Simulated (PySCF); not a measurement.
A side-by-side comparison of computed properties.

First species: ZnMe2(NMe3)2, C8H24N2Zn (singlet state).
Geometry (PBE0-D3(BJ)/def2-SVP, Å), atoms numbered from 1 in this order:
```
atom  x, y, z in Å
Zn1    0.8735    0.0007    0.6501
C2     0.2264   -0.0316    2.5501
H3     0.4017   -1.0129    3.0289
H4    -0.8509    0.1818    2.6811
H5     0.7658    0.6993    3.1790
C6     2.5145    0.0373   -0.5063
H7     3.0339    1.0121   -0.4543
H8     2.3297   -0.1522   -1.5802
H9     3.2621   -0.7095   -0.1842
N10   -0.2944    1.8284   -0.2039
C11   -1.7243    1.7092    0.0052
C12    0.2666    2.8744    0.6370
C13    0.0251    2.0628   -1.6006
H14   -2.2609    2.6532   -0.2229
H15   -1.9238    1.4333    1.0502
H16   -2.1347    0.9224   -0.6446
H17    0.0419    2.6624    1.6913
H18    1.3598    2.8966    0.5182
H19   -0.1389    3.8735    0.3766
H20    1.1150    2.0932   -1.7303
H21   -0.3639    1.2422   -2.2195
H22   -0.4081    3.0151   -1.9699
N23   -0.2772   -1.8318   -0.2223
C24   -1.5230   -2.0700    0.4838
C25   -0.4863   -1.7214   -1.6522
C26    0.6937   -2.8710    0.0825
H27   -1.9912   -3.0300    0.1832
H28   -2.2354   -1.2590    0.2779
H29   -1.3369   -2.0883    1.5657
H30   -1.2267   -0.9362   -1.8643
H31    0.4575   -1.4489   -2.1455
H32   -0.8590   -2.6681   -2.0955
H33    1.6369   -2.6620   -0.4405
H34    0.8971   -2.8801    1.1634
H35    0.3301   -3.8749   -0.2183
```

Second species: C₈H₁₁P.
SMILES: `CC(C)c1ccccp1`

Levels: CAM-B3LYP/def2-SVPD for HOMO energy, LUMO energy, HOMO–LUMO gap and static isotropic polarisability; TDDFT CAM-B3LYP/def2-SVPD for lowest singlet excitation; TDA CAM-B3LYP/def2-SVPD for lowest triplet excitation (Tamm–Dancoff). Geometries: PBE0-D3(BJ)/def2-SVP. Each species is one conformer at its optimised geometry, gas phase, non-relativistic unless stated. Electronic properties by PySCF.

The conformers computed, where there is a choice (atom-mapped SMILES and torsion angles):
- `[CH3:1][CH:2]([CH3:3])[c:4]1[cH:5][cH:6][cH:7][cH:8][p:9]1`: C1–C2–C4–C5 -122°

Values for the first species:

- HOMO energy: -7.19 eV
- LUMO energy: 1.01 eV
- HOMO–LUMO gap: 8.20 eV
- Lowest singlet excitation: 5.85 eV
- Lowest triplet excitation (Tamm–Dancoff): 5.63 eV
- Static isotropic polarisability: 145.6 au

(1) Estimate the same properties for the second species, and the change in each.

Results:

(1) 
```json
{"property": "HOMO energy", "first": "-7.19 eV", "second": "-8.02 eV", "second less first": "-0.83 eV"}
{"property": "LUMO energy", "first": "1.01 eV", "second": "-0.38 eV", "second less first": "-1.39 eV"}
{"property": "HOMO–LUMO gap", "first": "8.20 eV", "second": "7.64 eV", "second less first": "-0.56 eV"}
{"property": "lowest singlet excitation", "first": "5.85 eV", "second": "4.75 eV", "second less first": "-1.10 eV"}
{"property": "lowest triplet excitation (Tamm–Dancoff)", "first": "5.63 eV", "second": "3.11 eV", "second less first": "-2.52 eV"}
{"property": "static isotropic polarisability", "first": "145.6 au", "second": "118.3 au", "second less first": "-27.3 au"}
```

On the first: The vertical singlet–triplet gap S1 − T1 is 0.22 eV (TDDFT singlet less Tamm–Dancoff triplet; S1: HOMO→LUMO, weight 0.67; T1: HOMO→LUMO, weight 0.54). No computed singlet falls in the visible range (750 to 380 nm, 1.65 to 3.26 eV); S1 lies 2.59 eV above its blue end.

On the second: No computed singlet falls in the visible range (750 to 380 nm, 1.65 to 3.26 eV); S1 lies 1.49 eV above its blue end. The polarisability is 17.53 Å³ as a volume (1 au = 0.148185 Å³), or 1.60 au for each of the 74 electrons.

Of two timed runs behind this (TDDFT CAM-B3LYP/def2-SVPD; inputs of 20 to 35 atoms), the shorter took 6.1 min of wall time and the longer 8.8 min, on 1 to 2 threads of Arm Neoverse V1 or Intel Xeon Platinum 8259CL. The hosts were shared with other jobs, which can slow a run.
